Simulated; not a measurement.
Results of a calculation; reference values are marked as such.
Ionisation ladder of lanthanum, from La22+ to La43+. Each ion is in the ground configuration listed by NIST, and IE = E(next ion) - E(this ion). Code: a radial shooting solver on a logarithmic mesh with Libxc functionals. Model: scalar-relativistic Kohn-Sham, BLYP, spin-polarised, spherical densities, finite nucleus; open shells are filled with parallel spins first (spin-orbit coupling, left out, can overturn this in heavy ions); Fermi nuclear charge, rms radius 4.855 fm.

| species | configuration | E (hartree) | IE, Delta-SCF (eV) | IE, NIST (eV) | kind | error (eV) |
|---|---|---|---|---|---|---|
| La22+ | [Ar] 3d10 4s2 4p5 | -8282.8267 | 739.02 | 731 | theory | +8.0 |
| La23+ | [Ar] 3d10 4s2 4p4 | -8255.6683 | 773.84 | 770 | theory | +3.8 |
| La24+ | [Ar] 3d10 4s2 4p3 | -8227.2303 | 819.05 | 806 | theory | +13.1 |
| La25+ | [Ar] 3d10 4s2 4p2 | -8197.1306 | 855.59 | 865 | theory | -9.4 |
| La26+ | [Ar] 3d10 4s2 4p1 | -8165.6884 | 891.80 | 906 | theory | -14.2 |
| La27+ | [Ar] 3d10 4s2 | -8132.9155 | 1003.0 | 995 | theory | +8.0 |
| La28+ | [Ar] 3d10 4s1 | -8096.0577 | 1044.9 | 1039.1 | semi-emp. | +5.8 |
| La29+ | [Ar] 3d10 | -8057.6582 | 1806.8 | 1800 | theory | +6.8 |
| La30+ | [Ar] 3d9 | -7991.2601 | 1893.6 | 1884 | theory | +9.6 |
| La31+ | [Ar] 3d8 | -7921.6714 | 1981.6 | 1974 | theory | +7.6 |
| La32+ | [Ar] 3d7 | -7848.8486 | 2070.7 | 2069 | theory | +1.7 |
| La33+ | [Ar] 3d6 | -7772.7515 | 2160.8 | 2162 | theory | -1.2 |
| La34+ | [Ar] 3d5 | -7693.3453 | 2278.2 | 2259 | theory | +19.2 |
| La35+ | [Ar] 3d4 | -7609.6219 | 2373.2 | 2377 | theory | -3.8 |
| La36+ | [Ar] 3d3 | -7522.4086 | 2469.3 | 2473 | theory | -3.7 |
| La37+ | [Ar] 3d2 | -7431.6645 | 2566.3 | 2577 | theory | -10.7 |
| La38+ | [Ar] 3d1 | -7337.3531 | 2664.2 | 2674 | theory | -9.8 |
| La39+ | [Ar] | -7239.4439 | 2984.4 | 2950 | theory | +34.4 |
| La40+ | [Ne] 3s2 3p5 | -7129.7682 | 3070.9 | 3036 | theory | +34.9 |
| La41+ | [Ne] 3s2 3p4 | -7016.9146 | 3156.4 | 3133 | theory | +23.4 |
| La42+ | [Ne] 3s2 3p3 | -6900.9179 | 3269.7 | 3222 | theory | +47.7 |
| La43+ | [Ne] 3s2 3p2 | -6780.7574 | 3359.2 | 3416 | theory | -56.8 |

Reference values: NIST Atomic Spectra Database (exp. = measured, semi-emp. = semi-empirical, theory = theoretical value adopted there). The ionisation energy per charge of the ion left behind rises most, in proportion, at La29+ ([Ar] 3d10), from 36.031 to 60.226 eV. Open shells are spherical and high-spin; term and fine-structure splittings are not resolved. Spin-orbit splitting is averaged out at the scalar-relativistic level.

Time and hardware: 23 timed runs behind this needed 0.1 to 0.17 s of wall time each (median 0.13 s), on one thread (processor not recorded).
